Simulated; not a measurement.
`CN1[SiH2][SiH]1F`. Total charge 0; spin multiplicity 1. All single points use the PBE0-D4/def2-TZVP geometry.

```xyz
11

C    -0.938    0.075   -1.282
N    -0.069   -0.001   -0.133
Si    0.077    0.760    1.436
Si    1.317   -0.795    0.458
F     1.211   -2.363    0.764
H    -1.895   -0.422   -1.095
H    -0.476   -0.403   -2.150
H    -1.146    1.117   -1.544
H    -0.995    0.469    2.427
H     0.339    2.227    1.432
H     2.576   -0.664   -0.313
```

(1) What is the dipole moment at PBE/def2-TZVPP? (Best estimate.)

(2) And with r2SCAN, B3LYP, ωB97M-V? (Best estimate.)

(3) Give the Mulliken charges with PBE, ωB97M-V, r2SCAN in def2-TZVPP. (Best estimate.)

Answers

(1) The program gave: 1.70 D, with components (-0.62, 1.18, -1.04) D in this frame, pointing from negative to positive charge.

(2) Computed: r2SCAN 1.71 D, B3LYP 1.70 D, ωB97M-V 1.67 D.

(3) The program gave:
```
atom    PBE  ωB97M-V  r2SCAN
  C1  -0.20    -0.24   -0.06
  N2  -0.19    -0.30   -0.33
 Si3   0.13     0.13    0.23
 Si4   0.43     0.46    0.55
  F5  -0.27    -0.31   -0.32
  H6   0.10     0.12    0.07
  H7   0.09     0.11    0.05
  H8   0.09     0.11    0.06
  H9  -0.05    -0.02   -0.07
 H10  -0.06    -0.03   -0.08
 H11  -0.07    -0.03   -0.09
```

B3LYP here is the variant with VWN-RPA as its local correlation; programs differ in this.

Wall times of runs on this molecule (11 atoms): PBE0-D4/def2-TZVPP single point, 3.6 s; B97M-V/def2-TZVPP single point, 10 s; wB97M-V/def2-TZVPP single point, 14 s; PBE0-D4/def2-TZVP relaxation, 42 s; PBE0-D4/def2-TZVP vibrational analysis, 2.6 min. They ran on 4 threads of Arm Neoverse V1 (where recorded). Some hosts were shared, so the times are rough. The program was a development build.
